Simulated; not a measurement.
Co4+, 23 electrons, occupied as [Ar] 3d5. All-electron calculation, scalar-relativistic Kohn-Sham, LDA (Slater exchange, Perdew-Wang correlation), spin-polarised, spherical densities, finite nucleus; open shells are filled with parallel spins first; Fermi nuclear charge, rms radius 3.7875 fm. Program: a radial shooting solver on a logarithmic mesh with Libxc functionals.

Normalised radial functions P(r) = r R(r), r in bohr:

| r | 3p up |
|---|---|
| 0.003791 | 0.0035 |
| 0.004819 | 0.0055 |
| 0.006078 | 0.0084 |
| 0.007726 | 0.0132 |
| 0.009822 | 0.0204 |
| 0.01239 | 0.0311 |
| 0.01575 | 0.0476 |
| 0.02002 | 0.0721 |
| 0.02545 | 0.1077 |
| 0.03209 | 0.1558 |
| 0.0408 | 0.2228 |
| 0.05186 | 0.3090 |
| 0.06541 | 0.4079 |
| 0.08315 | 0.5160 |
| 0.1057 | 0.6081 |
| 0.1333 | 0.6483 |
| 0.1695 | 0.5949 |
| 0.2154 | 0.4041 |
| 0.2717 | 0.0762 |
| 0.3454 | -0.3711 |
| 0.4391 | -0.8234 |
| 0.5537 | -1.1317 |
| 0.7039 | -1.2117 |
| 0.8948 | -1.0432 |
| 1.128 | -0.7377 |
| 1.435 | -0.4106 |
| 1.824 | -0.1740 |
| 2.3 | -0.0552 |
| 2.924 | -0.0111 |

3p up: eigenvalue -127.54 eV, 1 radial node at r = 0.284 bohr, <r> = 0.790 bohr, 90 % of the charge inside 1.21 bohr.

Time and hardware: the run behind this took 0.12 s of wall time on one thread (processor not recorded).
